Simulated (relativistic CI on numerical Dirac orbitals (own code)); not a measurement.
# Electric-dipole transitions in Og LVIII

Calculated at this level of theory: Dirac-Coulomb-Breit CI, separate exchange-only KLI orbitals for each configuration, model QED, unscaled Slater integrals (own radial code, finite nucleus).

Configurations in the expansion (outside the closed core [Kr]): 4d10.4f14.5s, 4d10.4f14.5p, 4d10.4f13.5s2, 4d10.4f14.5d, 4d10.4f14.5f, 4d10.4f14.5g, 4d10.4f13.5s.5p, 4d9.4f14.5s2, 4d10.4f14.6s, 4d10.4f13.5s.5d, 4d10.4f14.6p, 4d9.4f14.5s.5p, 4d10.4f13.5s.5f, 4d10.4f14.6d, 4d10.4f13.5s.6s, 4d10.4f13.5s.5g. Double excitations out of closed p, d and f shells are left out; levels of such configurations are missing from the list, as are those of other unlisted configurations, and high levels can miss mixing partners.

| λ vac (nm) | Lower | Upper | A (s⁻¹) | log gf | S velocity/length |
| --- | --- | --- | --- | --- | --- |
| 0.69426 | 4d10.4f14.5s 2S_1/2 [1] | 4d10.4f13.5s.5g 2P°_3/2 [217] | 5.43e+14 | 1.20 | 0.91 |
| 0.69454 | 4d10.4f14.5s 2S_1/2 [1] | 4d10.4f13.5s.5g 2P°_1/2 [216] | 5.45e+14 | 0.90 | 0.91 |
| 0.72210 | 4d10.4f14.5s 2S_1/2 [1] | 4d10.4f13.5s.5g 2D°_3/2 [186] | 7.65e+13 | 0.38 | 0.91 |
| 1.7577 | 4d10.4f13.5s2 2F°_5/2 [4] | 4d9.4f14.5s2 2D_3/2 [48] | 1.23e+13 | 0.36 | 0.94 |
| 1.7610 | 4d10.4f13.5s.5p 2G_7/2 [11] | 4d9.4f14.5s.5p 2F°_5/2 [84] | 9.98e+12 | 0.44 | 0.89 |
| 1.8228 | 4d10.4f13.5s.5p 4G_11/2 [16] | 4d10.4f13.5s.6s 4F°_9/2 [148] | 9.10e+12 | 0.66 | 0.96 |
| 1.8557 | 4d10.4f14.5p 2P°_3/2 [5] | 4d10.4f14.6s 2S_1/2 [47] | 1.44e+13 | 0.17 | 0.98 |
| 2.0353 | 4d10.4f13.5s.5p 4D_7/2 [6] | 4d10.4f13.5s.5d 4P°_5/2 [42] | 1.31e+13 | 0.69 | 0.93 |
| 2.0365 | 4d10.4f13.5s.5p 4D_7/2 [6] | 4d10.4f13.5s.5d 4G°_7/2 [41] | 6.56e+12 | 0.51 | 1.00 |
| 2.0459 | 4d10.4f13.5s.5p 2D_5/2 [9] | 4d10.4f13.5s.5d 2P°_3/2 [46] | 1.68e+13 | 0.62 | 0.96 |
| 2.0485 | 4d10.4f13.5s.5p 2G_7/2 [8] | 4d10.4f13.5s.5d 2D°_5/2 [45] | 7.54e+12 | 0.45 | 0.93 |
| 2.0489 | 4d10.4f13.5s.5p 2D_5/2 [9] | 4d10.4f13.5s.5d 2D°_5/2 [45] | 7.31e+12 | 0.44 | 1.01 |
| 2.0501 | 4d10.4f13.5s.5p 4D_7/2 [6] | 4d10.4f13.5s.5d 2H°_9/2 [39] | 6.16e+12 | 0.59 | 0.99 |
| 2.0523 | 4d10.4f13.5s.5p 2G_9/2 [7] | 4d10.4f13.5s.5d 4D°_7/2 [44] | 3.51e+12 | 0.25 | 0.93 |
| 2.0537 | 4d10.4f13.5s.5p 2G_7/2 [8] | 4d10.4f13.5s.5d 4D°_7/2 [44] | 6.95e+12 | 0.55 | 1.00 |
| 2.0557 | 4d10.4f13.5s.5p 4G_5/2 [10] | 4d10.4f13.5s.5d 4H°_7/2 [49] | 8.24e+12 | 0.62 | 0.99 |
| 2.0568 | 4d10.4f13.5s.5p 2G_7/2 [11] | 4d10.4f13.5s.5d 2G°_7/2 [56] | 5.36e+12 | 0.43 | 1.02 |
| 2.0600 | 4d10.4f13.5s.5p 2F_5/2 [12] | 4d10.4f13.5s.5d 2G°_7/2 [56] | 5.16e+12 | 0.42 | 1.01 |
| 2.0610 | 4d10.4f13.5s.5p 2G_9/2 [7] | 4d10.4f13.5s.5d 2G°_9/2 [43] | 4.82e+12 | 0.49 | 1.02 |
| 2.0625 | 4d10.4f13.5s.5p 2G_7/2 [8] | 4d10.4f13.5s.5d 2G°_9/2 [43] | 5.36e+12 | 0.53 | 1.01 |
| 2.0718 | 4d10.4f13.5s.5p 2G_7/2 [11] | 4d10.4f13.5s.5d 2H°_9/2 [54] | 1.05e+13 | 0.83 | 1.01 |
| 2.0735 | 4d10.4f13.5s.5p 2G_9/2 [7] | 4d10.4f13.5s.5d 2H°_11/2 [40] | 1.05e+13 | 0.91 | 1.02 |
| 2.0832 | 4d10.4f13.5s.5p 2G_7/2 [8] | 4d10.4f13.5s.5d 2H°_9/2 [39] | 3.28e+12 | 0.33 | 1.00 |
| 2.0869 | 4d10.4f14.5p 2P°_1/2 [2] | 4d10.4f14.5d 2D_3/2 [14] | 1.06e+13 | 0.44 | 0.99 |
| 2.0912 | 4d10.4f13.5s2 2F°_7/2 [3] | 4d9.4f14.5s2 2D_5/2 [34] | 6.02e+12 | 0.37 | 0.91 |
| 2.1152 | 4d10.4f13.5s2 2F°_7/2 [3] | 4d10.4f13.5s.5p 2F_5/2 [31] | 4.40e+12 | 0.25 | 0.93 |
| 2.1196 | 4d10.4f13.5s.5p 4G_11/2 [16] | 4d9.4f14.5s.5p 4F°_9/2 [137] | 5.06e+12 | 0.53 | 0.91 |
| 2.2860 | 4d10.4f13.5s2 2F°_5/2 [4] | 4d9.4f14.5s2 2D_5/2 [34] | 5.87e+12 | 0.44 | 0.93 |
| 2.3027 | 4d10.4f13.5s2 2F°_7/2 [3] | 4d10.4f13.5s.5p 2F_7/2 [23] | 1.05e+13 | 0.82 | 0.94 |
| 2.3144 | 4d10.4f13.5s2 2F°_5/2 [4] | 4d10.4f13.5s.5p 2G_7/2 [32] | 1.01e+13 | 0.81 | 0.97 |
| 2.3147 | 4d10.4f13.5s2 2F°_5/2 [4] | 4d10.4f13.5s.5p 2F_5/2 [31] | 4.99e+12 | 0.38 | 0.94 |
| 2.3163 | 4d10.4f13.5s2 2F°_7/2 [3] | 4d10.4f13.5s.5p 2G_9/2 [22] | 1.02e+13 | 0.92 | 0.97 |
| 2.3249 | 4d10.4f13.5s2 2F°_5/2 [4] | 4d10.4f13.5s.5p 2D_3/2 [30] | 8.95e+12 | 0.46 | 0.91 |
| 2.3325 | 4d10.4f13.5s2 2F°_7/2 [3] | 4d10.4f13.5s.5p 2D_5/2 [21] | 6.51e+12 | 0.50 | 0.91 |
| 2.3437 | 4d10.4f14.5s 2S_1/2 [1] | 4d10.4f14.5p 2P°_3/2 [5] | 6.91e+12 | 0.36 | 0.87 |
| 4.1919 | 4d10.4f13.5s.5d 2H°_9/2 [39] | 4d10.4f13.5s.5f 2I_11/2 [90] | 1.93e+12 | 0.78 | 1.00 |
| 4.2063 | 4d10.4f14.5d 2D_3/2 [14] | 4d10.4f14.5f 2F°_5/2 [26] | 2.06e+12 | 0.52 | 0.99 |
| 4.2147 | 4d10.4f13.5s.5d 2H°_11/2 [40] | 4d10.4f13.5s.5f 2I_13/2 [91] | 2.01e+12 | 0.87 | 1.01 |
| 4.7360 | 4d10.4f13.5s.5p 4F_9/2 [20] | 4d10.4f13.5s.5d 4G°_11/2 [60] | 1.21e+12 | 0.69 | 0.96 |
| 4.7418 | 4d10.4f13.5s.5p 4G_11/2 [16] | 4d10.4f13.5s.5d 4H°_13/2 [57] | 1.47e+12 | 0.84 | 0.96 |
| 4.7418 | 4d10.4f13.5s.5p 2G_9/2 [27] | 4d10.4f13.5s.5d 2H°_11/2 [74] | 1.47e+12 | 0.77 | 0.96 |
| 4.8402 | 4d10.4f14.5p 2P°_3/2 [5] | 4d10.4f14.5d 2D_5/2 [15] | 1.39e+12 | 0.47 | 0.99 |
| 4.9102 | 4d10.4f13.5s.5p 2G_9/2 [22] | 4d10.4f13.5s.5d 2H°_11/2 [64] | 1.15e+12 | 0.70 | 1.03 |
| 4.9707 | 4d10.4f13.5s.5d 4H°_13/2 [57] | 4d10.4f13.5s.5f 4I_15/2 [100] | 1.37e+12 | 0.91 | 1.00 |
| 4.9853 | 4d10.4f14.5d 2D_5/2 [15] | 4d10.4f14.5f 2F°_7/2 [33] | 1.37e+12 | 0.61 | 1.00 |

Terms are leading LS components. Brackets give the number of a level in order of energy, since labels repeat. The list gives strong lines, with weight on those to low levels. Levels whose partners in the same complex of configurations lie outside the list can be far off, and so can their lines. Rates are taken at the computed energies, electric ones in the length gauge. A velocity-to-length ratio far from 1 marks an uncertain rate.

At this charge energies of transitions that change n are usually good to better than 1 %, and those within a shell (Δn = 0) to a few per cent.

LS names give the leading component of a level, which can be under half, so a name can repeat, a term be missing and a line seem to break the LS rules.

The run behind this took 0.95 s on one thread of Arm Neoverse V2. The host was shared, so the time is rough.
